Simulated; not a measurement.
`N#[C][SnH]([Cl])[Cl]`, relaxed with RKS PBE-D4/def2-SVP in the Gaussian-basis code of the program from a rough embedded geometry. The force threshold is 0.03 eV/Å; the program also tests the step.

Charge 0, multiplicity 1. Sn: def2 effective core potential.

Start:

```xyz
6

N    -1.030    0.718   -2.474
C    -0.612    0.424   -1.361
Sn    0.129   -0.085    0.559
Cl    2.051    1.057    0.925
Cl    0.565   -2.409    0.596
H    -1.103    0.296    1.754
```

By how much does the energy fall, and how many steps does the optimiser take? (An estimate is asked.)

The calculation gave: 20.28 kJ/mol, in 2 steps.

Which bonds change most? (Estimate.)

The program gave: Sn3–Cl4 from 2.265 to 2.347 Å; N1–C2 from 1.225 to 1.174 Å; Sn3–H6 from 1.758 to 1.713 Å; Sn3–Cl5 from 2.365 to 2.347 Å.

Give the relaxed structure. (An estimate is asked.)

Computed: 
```xyz
6

N    -0.987    0.690   -2.445
C    -0.604    0.407   -1.373
Sn    0.065   -0.091    0.580
Cl    2.069    1.086    0.906
Cl    0.546   -2.388    0.544
H    -1.088    0.296    1.787
```
